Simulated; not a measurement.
**Nudged elastic band run: ClFGeH2**

Input file:

```yaml
crystal:
  periodic: [false, false, false]
  atoms:
    - { symbol: Ge, position_ang: [0.185751, 0.018729, 0.225304] }
    - { symbol: H, position_ang: [0.205374, -0.071581, 1.766958] }
    - { symbol: F, position_ang: [1.853569, -0.013079, -0.312634] }
    - { symbol: H, position_ang: [-0.468827, 1.268441, -0.403427] }
    - { symbol: Cl, position_ang: [-0.775467, -1.749211, -0.568201] }
basis:
  gaussian: { orbitals: def2-SVP }
hamiltonian:
  xc: pbe
neb:
  order_check: false
  images: 9
  f_tol: 0.05
  max_iterations: 60
  optimiser: lbfgs
  climbing: immediate
  final_atoms:
    - { symbol: Ge, position_ang: [-0.65249848, 0.64558794, 0.62933939] }
    - { symbol: H, position_ang: [1.15484124, -0.84222736, 0.34651976] }
    - { symbol: F, position_ang: [1.52351034, -0.00102997, 0.68774399] }
    - { symbol: H, position_ang: [-0.3614334, 1.21491625, -0.85942226] }
    - { symbol: Cl, position_ang: [-0.66401971, -1.56394786, -0.09618088] }
  initial_path:
    images:
      - { positions_ang: [[0.185751, 0.018729, 0.225304], [0.205374, -0.071581, 1.766958], [1.853569, -0.013079, -0.312634], [-0.468827, 1.268441, -0.403427], [-0.775467, -1.749211, -0.568201]] }
      - { positions_ang: [[0.14852531, 0.0149668, 0.18033749], [0.35795506, -0.05708077, 1.70514299], [1.84533829, -0.01045328, -0.15034077], [-0.52138759, 1.26763671, -0.42567878], [-0.83003108, -1.76177046, -0.60146093]] }
      - { positions_ang: [[0.11129963, 0.01120459, 0.13537098], [0.51053611, -0.04258054, 1.64332798], [1.83710759, -0.00782755, 0.01195246], [-0.57394818, 1.26683241, -0.44793055], [-0.88459515, -1.77432992, -0.63472087]] }
      - { positions_ang: [[0.07407394, 0.00744239, 0.09040446], [0.66311717, -0.0280803, 1.58151298], [1.82887688, -0.00520183, 0.17424569], [-0.62650877, 1.26602812, -0.47018233], [-0.93915923, -1.78688938, -0.6679808]] }
      - { positions_ang: [[0.03684826, 0.00368019, 0.04543795], [0.81569822, -0.01358007, 1.51969797], [1.82064618, -0.0025761, 0.33653892], [-0.67906936, 1.26522383, -0.49243411], [-0.9937233, -1.79944884, -0.70124073]] }
      - { positions_ang: [[-0.00037743, -8.202e-05, 0.00047144], [0.96827928, 0.00092016, 1.45788296], [1.81241547, 4.962e-05, 0.49883215], [-0.73162995, 1.26441953, -0.51468589], [-1.04828738, -1.8120083, -0.73450066]] }
      - { positions_ang: [[-0.13080164, 0.12905197, 0.12624503], [1.00559167, -0.16770934, 1.23561032], [1.75463445, -0.00016629, 0.53661452], [-0.65759064, 1.25451887, -0.58363316], [-0.97143384, -1.76239621, -0.60683671]] }
      - { positions_ang: [[-0.26122585, 0.25818596, 0.25201862], [1.04290407, -0.33633885, 1.01333768], [1.69685342, -0.00038221, 0.57439689], [-0.58355133, 1.24461822, -0.65258044], [-0.89458031, -1.71278412, -0.47917275]] }
      - { positions_ang: [[-0.39165006, 0.38731996, 0.37779221], [1.08021646, -0.50496835, 0.79106504], [1.63907239, -0.00059813, 0.61217926], [-0.50951202, 1.23471756, -0.72152771], [-0.81772678, -1.66317203, -0.3515088]] }
      - { positions_ang: [[-0.52207427, 0.51645395, 0.5035658], [1.11752885, -0.67359786, 0.5687924], [1.58129137, -0.00081405, 0.64996162], [-0.43547271, 1.2248169, -0.79047498], [-0.74087324, -1.61355995, -0.22384484]] }
      - { positions_ang: [[-0.65249848, 0.64558794, 0.62933939], [1.15484124, -0.84222736, 0.34651976], [1.52351034, -0.00102997, 0.68774399], [-0.3614334, 1.21491625, -0.85942226], [-0.66401971, -1.56394786, -0.09618088]] }
```

Command:

```bash
$ dft run input.yaml --threads 1 --pin off --max-ram 2048MiB --backend cpu --events-out ev --progress --plain --runs-dir out
```

Output, in part (warnings, iteration lines, the closing report on the highest movable image, with atoms numbered from 0):

```
NEB end point (image 0): max|allowed force component| = 6.396e-3 eV/Å (the criterion of neb.relax_end_points is 1.000e-2)
NEB end point (image 10): max|allowed force component| = 2.427e-2 eV/Å (the criterion of neb.relax_end_points is 1.000e-2)
NEB iter   1: max|band force component| = 1.502e1 eV/Å  barrier→ = 4.1867 eV  barrier← = 2.9986 eV  CI = image 8  Δτ_max = 0.2000 Å  (270 SCF iters)
NEB iter   2: max|band force component| = 2.937e0 eV/Å  barrier→ = 2.9604 eV  barrier← = 1.7723 eV  CI = image 5  Δτ_max = 0.0475 Å  (251 SCF iters)
NEB iter   3: max|band force component| = 2.636e0 eV/Å  barrier→ = 2.6370 eV  barrier← = 1.4489 eV  CI = image 5  Δτ_max = 0.1938 Å  (240 SCF iters)
NEB iter   4: max|band force component| = 1.151e1 eV/Å  barrier→ = 2.7686 eV  barrier← = 1.5805 eV  CI = image 8  Δτ_max = 0.2000 Å  (252 SCF iters)
NEB iter   5: max|band force component| = 3.082e0 eV/Å  barrier→ = 2.3309 eV  barrier← = 1.1428 eV  CI = image 8  Δτ_max = 0.0375 Å  (235 SCF iters)
NEB iter   6: max|band force component| = 2.722e0 eV/Å  barrier→ = 2.2125 eV  barrier← = 1.0244 eV  CI = image 6  Δτ_max = 0.0555 Å  (225 SCF iters)
NEB iter   7: max|band force component| = 1.758e0 eV/Å  barrier→ = 2.2066 eV  barrier← = 1.0185 eV  CI = image 6  Δτ_max = 0.1114 Å  (225 SCF iters)
NEB iter   8: max|band force component| = 7.361e0 eV/Å  barrier→ = 2.2128 eV  barrier← = 1.0247 eV  CI = image 6  Δτ_max = 0.1496 Å  (237 SCF iters)
NEB iter   9: max|band force component| = 2.857e0 eV/Å  barrier→ = 2.2153 eV  barrier← = 1.0272 eV  CI = image 6  Δτ_max = 0.0407 Å  (232 SCF iters)
NEB iter  10: max|band force component| = 1.996e0 eV/Å  barrier→ = 2.2158 eV  barrier← = 1.0277 eV  CI = image 6  Δτ_max = 0.1099 Å  (204 SCF iters)
NEB iter  11: max|band force component| = 6.957e0 eV/Å  barrier→ = 2.2140 eV  barrier← = 1.0258 eV  CI = image 6  Δτ_max = 0.1423 Å  (233 SCF iters)
NEB iter  12: max|band force component| = 2.983e0 eV/Å  barrier→ = 2.2117 eV  barrier← = 1.0236 eV  CI = image 6  Δτ_max = 0.0418 Å  (218 SCF iters)
NEB iter  13: max|band force component| = 1.922e0 eV/Å  barrier→ = 2.2107 eV  barrier← = 1.0226 eV  CI = image 6  Δτ_max = 0.0808 Å  (180 SCF iters)
NEB iter  14: max|band force component| = 3.873e0 eV/Å  barrier→ = 2.2040 eV  barrier← = 1.0159 eV  CI = image 6  Δτ_max = 0.0818 Å  (235 SCF iters)
NEB iter  15: max|band force component| = 1.944e0 eV/Å  barrier→ = 2.2017 eV  barrier← = 1.0136 eV  CI = image 6  Δτ_max = 0.0258 Å  (214 SCF iters)
NEB iter  16: max|band force component| = 9.548e-1 eV/Å  barrier→ = 2.2009 eV  barrier← = 1.0128 eV  CI = image 6  Δτ_max = 0.0277 Å  (182 SCF iters)
NEB iter  17: max|band force component| = 1.151e0 eV/Å  barrier→ = 2.1978 eV  barrier← = 1.0096 eV  CI = image 6  Δτ_max = 0.0177 Å  (217 SCF iters)
NEB iter  18: max|band force component| = 5.662e-1 eV/Å  barrier→ = 2.1959 eV  barrier← = 1.0077 eV  CI = image 6  Δτ_max = 0.0108 Å  (187 SCF iters)
NEB iter  19: max|band force component| = 5.761e-1 eV/Å  barrier→ = 2.1936 eV  barrier← = 1.0055 eV  CI = image 6  Δτ_max = 0.0104 Å  (201 SCF iters)
NEB iter  20: max|band force component| = 5.129e-1 eV/Å  barrier→ = 2.1921 eV  barrier← = 1.0039 eV  CI = image 6  Δτ_max = 0.0315 Å  (190 SCF iters)
NEB iter  21: max|band force component| = 1.266e0 eV/Å  barrier→ = 2.1869 eV  barrier← = 0.9987 eV  CI = image 6  Δτ_max = 0.0215 Å  (228 SCF iters)
NEB iter  22: max|band force component| = 5.975e-1 eV/Å  barrier→ = 2.1860 eV  barrier← = 0.9978 eV  CI = image 6  Δτ_max = 0.0054 Å  (188 SCF iters)
NEB iter  23: max|band force component| = 4.408e-1 eV/Å  barrier→ = 2.1854 eV  barrier← = 0.9973 eV  CI = image 6  Δτ_max = 0.0337 Å  (176 SCF iters)
NEB iter  24: max|band force component| = 1.006e0 eV/Å  barrier→ = 2.1818 eV  barrier← = 0.9937 eV  CI = image 6  Δτ_max = 0.0164 Å  (227 SCF iters)
NEB iter  25: max|band force component| = 4.690e-1 eV/Å  barrier→ = 2.1814 eV  barrier← = 0.9933 eV  CI = image 6  Δτ_max = 0.0043 Å  (176 SCF iters)
NEB iter  26: max|band force component| = 3.692e-1 eV/Å  barrier→ = 2.1812 eV  barrier← = 0.9930 eV  CI = image 6  Δτ_max = 0.0405 Å  (176 SCF iters)
NEB iter  27: max|band force component| = 9.455e-1 eV/Å  barrier→ = 2.1791 eV  barrier← = 0.9910 eV  CI = image 6  Δτ_max = 0.0155 Å  (225 SCF iters)
NEB iter  28: max|band force component| = 4.080e-1 eV/Å  barrier→ = 2.1790 eV  barrier← = 0.9909 eV  CI = image 6  Δτ_max = 0.0039 Å  (177 SCF iters)
NEB iter  29: max|band force component| = 2.957e-1 eV/Å  barrier→ = 2.1789 eV  barrier← = 0.9908 eV  CI = image 6  Δτ_max = 0.0125 Å  (168 SCF iters)
NEB iter  30: max|band force component| = 4.469e-1 eV/Å  barrier→ = 2.1786 eV  barrier← = 0.9905 eV  CI = image 6  Δτ_max = 0.0070 Å  (195 SCF iters)
NEB iter  31: max|band force component| = 2.812e-1 eV/Å  barrier→ = 2.1786 eV  barrier← = 0.9904 eV  CI = image 6  Δτ_max = 0.0060 Å  (176 SCF iters)
NEB iter  32: max|band force component| = 3.078e-1 eV/Å  barrier→ = 2.1785 eV  barrier← = 0.9903 eV  CI = image 6  Δτ_max = 0.0049 Å  (176 SCF iters)
NEB iter  33: max|band force component| = 2.109e-1 eV/Å  barrier→ = 2.1784 eV  barrier← = 0.9903 eV  CI = image 6  Δτ_max = 0.0105 Å  (175 SCF iters)
NEB iter  34: max|band force component| = 4.600e-1 eV/Å  barrier→ = 2.1782 eV  barrier← = 0.9901 eV  CI = image 6  Δτ_max = 0.0072 Å  (187 SCF iters)
NEB iter  35: max|band force component| = 2.662e-1 eV/Å  barrier→ = 2.1782 eV  barrier← = 0.9901 eV  CI = image 6  Δτ_max = 0.0037 Å  (175 SCF iters)
NEB iter  36: max|band force component| = 2.634e-1 eV/Å  barrier→ = 2.1782 eV  barrier← = 0.9900 eV  CI = image 6  Δτ_max = 0.1871 Å  (171 SCF iters)
NEB iter  37: max|band force component| = 1.303e0 eV/Å  barrier→ = 2.1777 eV  barrier← = 0.9896 eV  CI = image 6  Δτ_max = 0.0228 Å  (231 SCF iters)
NEB iter  38: max|band force component| = 3.107e-1 eV/Å  barrier→ = 2.1777 eV  barrier← = 0.9896 eV  CI = image 6  Δτ_max = 0.0040 Å  (182 SCF iters)
NEB iter  39: max|band force component| = 6.586e-2 eV/Å  barrier→ = 2.1777 eV  barrier← = 0.9896 eV  CI = image 6  Δτ_max = 0.0009 Å  (174 SCF iters)
NEB iter  40: max|band force component| = 5.595e-2 eV/Å  barrier→ = 2.1777 eV  barrier← = 0.9895 eV  CI = image 6  Δτ_max = 0.0136 Å  (160 SCF iters)
NEB iter  41: max|band force component| = 3.026e-1 eV/Å  barrier→ = 2.1776 eV  barrier← = 0.9895 eV  CI = image 6  Δτ_max = 0.0047 Å  (228 SCF iters)
NEB iter  42: max|band force component| = 1.106e-1 eV/Å  barrier→ = 2.1776 eV  barrier← = 0.9895 eV  CI = image 6  Δτ_max = 0.0011 Å  (180 SCF iters)
NEB iter  43: max|band force component| = 6.451e-2 eV/Å  barrier→ = 2.1776 eV  barrier← = 0.9895 eV  CI = image 6  Δτ_max = 0.0050 Å  (155 SCF iters)
NEB iter  44: max|band force component| = 1.628e-1 eV/Å  barrier→ = 2.1776 eV  barrier← = 0.9895 eV  CI = image 6  Δτ_max = 0.0024 Å  (180 SCF iters)
NEB iter  45: max|band force component| = 5.297e-2 eV/Å  barrier→ = 2.1776 eV  barrier← = 0.9895 eV  CI = image 6  Δτ_max = 0.0005 Å  (168 SCF iters)
NEB iter  46: max|band force component| = 4.452e-2 eV/Å  barrier→ = 2.1776 eV  barrier← = 0.9895 eV  CI = image 6  Δτ_max = 0.0000 Å  (379 SCF iters)
Total energy: -71760.41489155 eV, -2637.1466063083 hartree
Atom 0 at    -0.257944     0.053624     0.350940 Å, force    -0.001857    -0.000017    -0.000056 eV/Å
Atom 1 at     0.995409    -0.067122     1.399961 Å, force     0.001873    -0.000773     0.000210 eV/Å
Atom 2 at     1.773555    -0.028755     0.333970 Å, force     0.001580     0.000957     0.001345 eV/Å
Atom 3 at    -0.569650     1.216344    -0.656909 Å, force    -0.000450     0.000173    -0.001076 eV/Å
Atom 4 at    -0.940971    -1.720792    -0.719962 Å, force    -0.001146    -0.000340    -0.000422 eV/Å
Dipole moment:    -0.198910     0.272726     0.216737 e Å
```

The forces met the threshold. Another band between the same ends (9 images) ends at a top of the same energy, where a vibrational analysis finds 1 clearly imaginary mode. The orbitals stay closed-shell, which can raise the energy where a bond breaks towards radicals; this wasn't checked here.

Final band (atoms are numbered from 1 in the order of the input):

```csv
image,path coordinate (Å),energy (eV),Ge1–H2 (Å),Ge1–F3 (Å),H2–F3 (Å)
0,0.00,0.00,1.54,1.75,2.65
1,0.21,0.07,1.54,1.75,2.48
2,0.43,0.30,1.54,1.76,2.26
3,0.64,0.74,1.53,1.78,2.02
4,0.86,1.35,1.54,1.84,1.78
5,1.07,1.93,1.57,1.93,1.55
6,1.29,2.18,1.64,2.03,1.32
7,1.90,1.51,2.26,2.38,0.95
8,2.51,1.45,2.65,2.40,0.94
9,3.12,1.34,2.60,2.38,0.95
10,3.73,1.19,2.36,2.27,0.98
```

The run took 10 min on 1 thread of Arm Neoverse V1, on a shared host, peak memory 0.14 GiB.
